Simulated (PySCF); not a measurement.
Finite-field polarisability of Al⁺ (aluminium, charge +1)

[Ne] 3s2, closed-shell 1S. Calculation: PySCF 2.14, in aug-cc-pVQZ-DK; scalar relativity by spin-free X2C-1e. Frozen: [Ne]. Energy changes in a uniform field (μhartree):

```csv
axis,F (au),HF,MP2,CCSD,CCSD(T)
x,0.0028,-102.534,-99.342,-97.521,-97.521
x,0.0056,-410.230,-397.457,-390.167,-390.167
```

Task: Derive α along x at CCSD(T) from the two fields.

Result: With ΔE = −αF²/2 − γF⁴/24, α = −(16 ΔE(F) − ΔE(2F))/(6F²) = 24.88 bohr³.

Task: And the mean polarisability at each level?

Result: HF 26.15, MP2 25.34, CCSD 24.88, CCSD(T) 24.88 bohr³.
